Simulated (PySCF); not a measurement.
A species of formula C7H16O2 has this rotational fingerprint, computed with PBE0/pcSseg-1 in PySCF (dipole) on a GFN2-xTB geometry, gas phase:

* Rotational constants: A = 2186, B = 1038, C = 915.3 MHz
* Dipole components: |μa| = 0.21 D, |μb| = 0.11 D, |μc| = 0.19 D
* Inertial defect: -166.14 u·Å²
* κ: -0.81

Question: Which structure is it? (One computed conformer of each.)
A. `[CH3:1][O:2][CH2:3][C@H:4]([OH:5])[C:6]([CH3:7])([CH3:8])[CH3:9]` with C1–O2–C3–C4 -174°, O2–C3–C4–O5 58°, C3–C4–O5–H -52°
B. `[CH3:1][CH2:2][CH2:3][C:4]([CH3:5])([O:6][CH3:7])[O:8][CH3:9]` with C1–C2–C3–C4 175°, C2–C3–C4–C5 56°, C3–C4–O6–C7 177°, C3–C4–O8–C9 57° (2,2-dimethoxypentane)

Answer: B. It is CCCC(C)(OC)OC, an asymmetric top, point group C1. The candidates at the same level (rigid rotor, commonest isotopes):

| SMILES | A (MHz) | B (MHz) | C (MHz) | μa (D) | μb (D) | μc (D) | Δ (u·Å²) | point group | rotor |
| --- | --- | --- | --- | --- | --- | --- | --- | --- | --- |
| COC[C@H](O)C(C)(C)C | 2492 | 1056 | 951.8 | 1.65 | 1.57 | 0.61 | -150.42 | C1 | asymmetric top |
| CCCC(C)(OC)OC | 2186 | 1038 | 915.3 | 0.21 | 0.11 | 0.19 | -166.14 | C1 | asymmetric top |

`COC[C@H](O)C(C)(C)C` has A 14 % too high. No structure here is proved a minimum.

Of two timed runs behind this (PBE0/pcSseg-1 NMR shielding; inputs of 25 atoms), the shorter took 41 s of wall time and the longer 98 s, on one thread (processor not recorded).
